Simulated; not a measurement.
A set of 12 reactions (ligand exchange), with CCSD(T)/CBS values in kJ/mol:

```tsv
reaction	ΔE
`CB(F)[SiH3]` + HBr → `FB([SiH3])Br` + CH₄	-87.4
`C=[N][GaH2]` + `[OH][SbH2]` → `[GaH2][O][SbH2]` + `C=N`	-51.2
`BB1BO1` + `N=C=N` → `BN=C=N` + `B1BO1`	-113.4
`C[CH2][GeH]([SiH3])[Cl]` + `C=C(N)Br` → `C=C(Br)N[SiH3]` + `C[CH2][GeH2][Cl]`	-32.2
`[AlH2][SiH2][SiH2][GaH2]` + `[OH][AlH][SiH3]` → `[AlH2][SiH2][O][AlH][SiH3]` + `[SiH3][GaH2]`	-120.0
`C#C[SiH2]F` + `CO[SiH2]S` → `CO[SiH2]S[SiH2]F` + `C#C`	-32.9
`CB(F)[SiH3]` + `C=CNC` → `C=CN(C)[SiH3]` + `CBF`	-83.5
`CS[SiH2]O` + `FBS` → `O[SiH2]SBF` + CH₃SH	4.8
`NC(=O)[SiH2]F` + `CO[SiH](F)S` → `CO[SiH](F)S[SiH2]F` + `NC=O`	-83.1
`C[NH][Al]([F])[F]` + `C[SeH]` → `C[Se][Al]([F])[F]` + CH₃NH₂	-23.0
`[OH][Ta]([OH])([OH])([OH])[OH]` + `CNC` → `C[N](C)[Ta]([OH])([OH])([OH])[OH]` + H₂O	28.3
`O/C=C/[SiH2][SiH3]` + `[OH][In]([SH])[Cl]` → `[SiH3][O][In]([SH])[Cl]` + `O/C=C/[SiH3]`	-105.9
```

Program: an electronic-structure code. Geometries: PBE0-D4/def2-TZVP. ΔE: electronic, gas phase. CBS: MP2 limit from def2 TZ/QZ plus the TZ coupled-cluster correction, frozen cores. This one scheme is used for every species. Double bonds are as drawn, so ΔE can hold a change between cis and trans. Functionals use def2-TZVPP. B3LYP here is the variant with VWN-RPA as its local correlation; programs differ in this. def2 core potentials past Kr. For Br, Ga, Ge, In, Sb, Se, Ta outer-core shells are correlated without core-valence functions, which leaves a few kJ/mol of doubt a bond. Scalar relativity is left out up to krypton. Each species was taken in one conformer, which may not be the lowest. Close contacts that the SMILES don't draw, and that count in the energies: H···Al 1.82 Å in `[AlH2][SiH2][O][AlH][SiH3]`.

Give the mean, mean absolute and largest difference (level minus CCSD(T)/CBS, kJ/mol) for: PBE-D4, r2SCAN-D4, PBE0-D4, B3LYP-D4, ωB97X-V, ωB97M-V, B2PLYP, B3LYP, HF/def2-TZVPP, MP2/def2-QZVPP, SCS-MP2/def2-QZVPP, HF/CBS(def2), MP2/CBS(def2), CCSD/CBS(def2). (Best estimate.)

Computed: 
| level | mean | mean absolute | largest |
| --- | --- | --- | --- |
| PBE-D4 | 8.6 | 9.8 | 31.6 |
| r2SCAN-D4 | 3.5 | 5.5 | 12.9 |
| PBE0-D4 | 5.1 | 6.9 | 20.5 |
| B3LYP-D4 | 3.8 | 4.3 | 12.2 |
| ωB97X-V | 3.1 | 3.4 | 14.3 |
| ωB97M-V | 0.8 | 3.2 | 12.0 |
| B2PLYP | 3.2 | 4.8 | 13.6 |
| B3LYP | 8.5 | 9.0 | 24.1 |
| HF/def2-TZVPP | 2.0 | 12.3 | 33.6 |
| MP2/def2-QZVPP | -4.9 | 5.1 | -12.4 |
| SCS-MP2/def2-QZVPP | -3.1 | 4.8 | -12.6 |
| HF/CBS(def2) | 1.3 | 12.7 | 33.3 |
| MP2/CBS(def2) | -5.1 | 5.1 | -12.1 |
| CCSD/CBS(def2) | 0.9 | 1.9 | 5.4 |

The largest T1 diagnostic in the set is 0.018, for `[OH][Ta]([OH])([OH])([OH])[OH]` (customary mark 0.02).

CCSD(T)/CBS is a level of theory with its own doubt, and the functionals carry their triple-zeta basis error, so these figures describe this set and don't rank the functionals.

Wall times of runs on species here (2 to 18 atoms): PBE-D4/def2-TZVPP single point (47 runs), 0.25 to 8 s each on 2 to 4 threads, plus one NVIDIA H100 GPU for 4 of the runs; wB97X-V/def2-TZVPP single point (47 runs), 0.5 to 22 s each on 2 to 4 threads, plus one NVIDIA H100 GPU for 4 of the runs; MP2/def2-QZVPP single point (32 runs), 2.8 to 56 s each on 2 to 4 threads, plus one NVIDIA H100 GPU for 6 of the runs; PBE0-D4/def2-TZVP vibrational analysis (38 runs), 0.8 s to 5 min each on 2 to 4 threads, plus one NVIDIA H100 GPU for 2 of the runs. They ran on various AMD EPYC, Arm Neoverse and Intel Xeon processors (where recorded). Some hosts and some GPUs were shared, so the times are rough. The program was a development build.
